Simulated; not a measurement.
Consider the formal exchange of groups at the Si–C bond: `B[SiH2][CH2][InH2]` + `BO` → `B[SiH2]BO` + `[CH3][InH2]`.

Calculated with an electronic-structure code (gas phase, PBE0-D4/def2-TZVP geometries, no zero-point term in ΔE). CBS: MP2 limit from def2 TZ/QZ plus the TZ coupled-cluster correction, frozen cores. This one scheme is used for every species. def2 core potentials past Kr. For In outer-core shells are correlated without core-valence functions, which leaves a few kJ/mol of doubt a bond. One conformer a species, not always the lowest.

`B[SiH2][CH2][InH2]`:

Z-matrix (Å, degrees):
```
Si
C 1 1.865
In 1 3.225 2 40.3
B 1 2.009 2 111.1 3 30.1
H 1 1.492 2 114.7 3 160.3
H 1 1.501 2 109.3 3 -79.7
H 2 1.092 1 111.2 3 121.4
H 2 1.092 1 111.1 3 -117.4
H 3 1.725 1 105.8 2 -120.2
H 3 1.727 1 122.7 2 93.3
H 4 1.211 1 119.2 2 -29.1
H 4 1.195 1 125.9 2 155.4
```

`BO`:

```xyz
5

B     0.383    0.097   -0.145
O    -0.712    0.226    0.630
H     1.263    0.889    0.028
H     0.454   -0.778   -0.965
H    -1.387   -0.434    0.452
```

`B[SiH2]BO`:

Cartesian coordinates in Å:
```
B 0.714 -1.167 1.293
Si 0.827 0.001 -0.321
B -1.121 0.345 -0.843
O -1.733 1.527 -0.625
H 0.681 -0.702 2.394
H 0.584 -2.351 1.186
H 1.494 1.311 -0.044
H 1.522 -0.656 -1.465
H -1.797 -0.504 -1.354
H -1.171 2.195 -0.222
```

`[CH3][InH2]`:

Cartesian coordinates in Å:
```
C 0.311 0.860 0.428
In -0.338 -0.971 -0.502
H 0.534 1.627 -0.312
H -0.485 1.231 1.080
H 1.191 0.686 1.049
H -0.896 -0.983 -2.139
H -0.318 -2.451 0.396
```

```
             species  CCSD/def2-TZVPP energy (Eh)
`B[SiH2][CH2][InH2]`                   -546.07239
                `BO`                   -101.74018
         `B[SiH2]BO`                   -417.32931
       `[CH3][InH2]`                   -230.47304
```

Q: Work out ΔE.

A: ΔE = (-417.32931) + (-230.47304) − (-546.07239) − (-101.74018) = 0.01022 Eh = +0.28 eV. CCSD(T)/CBS gives +0.34 eV.

Largest T1 diagnostic among the species: 0.016.

The D4 term adds +0.09 eV with B3LYP and +0.05 eV with PBE0; it sums over pairs of atoms, weighted by their polarisabilities, and B3LYP, whose exchange is more repulsive, gets the larger term. From PBE to PBE0 (25 % exact exchange), in def2-TZVPP and without D4, ΔE moves by +0.08 eV.

B3LYP here is the variant with VWN-RPA as its local correlation; programs differ in this.

Wall times of runs on species here (5 to 12 atoms): PBE0-D4/def2-TZVPP single point (4 runs), 0.65 to 3.1 s each on 2 to 4 threads; PBE0-D4/def2-TZVP relaxation (4 runs), 3.9 to 47 s each on 2 to 4 threads; CCSD(T)/def2-TZVPP single point (4 runs), 2.5 s to 2.4 min each on 2 to 4 threads; PBE0-D4/def2-TZVP vibrational analysis (3 runs), 13 to 89 s each on 2 threads. They ran on AMD EPYC 7B13 or Intel Xeon Platinum 8488C (where recorded). Some hosts were shared, and the program was a development build.
